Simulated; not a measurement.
Reactions of C3H7FSn, SMILES `C=[CH][SnH]([CH3])[F]`.

Gas-phase electronic energies from the program, PBE0-D4/def2-TZVP geometries. CCSD(T)/CBS is the MP2 limit (def2-TZVPP, def2-QZVPP) plus CCSD(T) − MP2 in def2-TZVPP, frozen cores. This one scheme is used for every species. Functionals use def2-TZVPP. Triplets are unrestricted, without spin–orbit coupling. def2 core potentials past Kr. For Se, Sn outer-core shells are correlated without core-valence functions, which leaves a few kJ/mol of doubt a bond. Scalar relativity is left out up to krypton. One conformer a species, not always the lowest.

| reaction | CCSD(T)/CBS(def2) (kJ/mol) |
| --- | --- |
| `C=[CH][SnH]([CH3])[F]` + `C=[Se]` → `CC=[Se]` + `C=[CH][SnH2][F]` | ? |
| `C=[CH][SnH]([CH3])[F]` → `C=[CH][SnH2][F]` + `[CH2]` (triplet) | ? |
| `C=[CH][SnH]([CH3])[F]` + `CC(C)(C)N` → `[CH3][SnH]([F])[NH]C(C)(C)C` + `C=C` | -19 |
| `C=[CH][SnH]([CH3])[F]` + `CCCO` → `C=COCCC` + `[CH3][SnH2][F]` | 34 |
| `C=[CH][SnH]([CH3])[F]` + NH₃ → `[CH3][SnH]([NH2])[F]` + `C=C` | -14 |
| `C=[CH][SnH]([CH3])[F]` + `OB(O)O` → `C=COB(O)O` + `[CH3][SnH2][F]` | 61 |
| `C=[CH][SnH]([CH3])[F]` + H₂ → `C=[CH][SnH2][F]` + CH₄ | ? |
| `C=[CH][SnH]([CH3])[F]` + H₂S → `[CH3][SnH]([F])[SH]` + `C=C` | -80 |
| `C=[CH][SnH]([CH3])[F]` + H₂ → `[CH3][SnH2][F]` + `C=C` | -25 |
| `C=[CH][SnH]([CH3])[F]` + `CCO` → `CC[O][SnH]([CH3])[F]` + `C=C` | -45 |

Q: Fill in the missing values. (An estimate is asked.)

A: Computed: `C=[CH][SnH]([CH3])[F]` + `C=[Se]` → `CC=[Se]` + `C=[CH][SnH2][F]`: +16.6 kJ/mol; `C=[CH][SnH]([CH3])[F]` → `C=[CH][SnH2][F]` + `[CH2]` (triplet): +476.0 kJ/mol; `C=[CH][SnH]([CH3])[F]` + H₂ → `C=[CH][SnH2][F]` + CH₄: -27.2 kJ/mol.

Largest T1 diagnostic: 0.016, for `CC=[Se]`.

Wall times of runs on species here (2 to 22 atoms): PBE0-D4/def2-TZVPP single point (21 runs), 0.05 to 9 s each on 2 to 6 threads, plus one NVIDIA H100 GPU for 3 of the runs; PBE0-D4/def2-TZVP vibrational analysis (17 runs), 0.15 s to 5.1 min each on 2 to 4 threads. They ran on various AMD EPYC and Arm Neoverse processors (where recorded). Some hosts and some GPUs were shared with other jobs. The program was a development build.
